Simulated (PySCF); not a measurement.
Precursor series Zr OCH3-Br. All species are isolated molecules in the gas phase. One relaxed conformer stands for each flexible species; it need not be the lowest.

All values below come from TPSSh-D3(BJ)/def2-TZVP // r2SCAN-D4/def2-SVP run with PySCF. 

```tsv
species	LUMO (eV)	mean distance from the central atom to its bonded neighbours (Å)	HOMO (eV)	charge on the central atom (Mulliken) (e)
0 of 4 OCH3 replaced by Br ([Zr(OCH3)4])	-0.07	1.939	-6.70	1.76
1 of 4 OCH3 replaced by Br ([Zr(OCH3)3(Br)])	-0.64	2.078	[?]	1.67
2 of 4 OCH3 replaced by Br ([Zr(OCH3)2(Br)2])	-1.77	[?]	-7.46	1.57
3 of 4 OCH3 replaced by Br ([Zr(OCH3)(Br)3])	-2.52	[?]	-7.84	1.44
4 of 4 OCH3 replaced by Br ([Zr(Br)4])	-3.29	2.477	[?]	[?]
```

Problem. What belongs in the gaps?

Solution. 
- 1 of 4 OCH3 replaced by Br ([Zr(OCH3)3(Br)]), HOMO (eV): -7.08
- 2 of 4 OCH3 replaced by Br ([Zr(OCH3)2(Br)2]), mean distance from the central atom to its bonded neighbours (Å): 2.214
- 3 of 4 OCH3 replaced by Br ([Zr(OCH3)(Br)3]), mean distance from the central atom to its bonded neighbours (Å): 2.347
- 4 of 4 OCH3 replaced by Br ([Zr(Br)4]), HOMO (eV): -8.27
- 4 of 4 OCH3 replaced by Br ([Zr(Br)4]), charge on the central atom (Mulliken) (e): 1.28
